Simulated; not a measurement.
Results of a calculation; reference values are marked as such.
Question: Neutral radium: order these configurations by energy. Code: a radial shooting solver on a logarithmic mesh with Libxc functionals. Model: scalar-relativistic Kohn-Sham, PBE, spin-polarised, spherical densities, finite nucleus; Fermi nuclear charge, rms radius of each element as measured or else 0.836 A^(1/3) + 0.57 fm. Open shells are filled with parallel spins first. [Rn] 5f1 7s1; [Rn] 6d1 7s1; [Rn] 7s1 7p1; [Rn] 7s2.

Answer: From the lowest, in eV above it: [Rn] 7s2 0.000; [Rn] 6d1 7s1 1.556; [Rn] 7s1 7p1 1.961; [Rn] 5f1 7s1 4.215.

Time and hardware: 4 timed runs behind this took 0.53 to 8.5 s of wall time each, on one thread (processor not recorded).
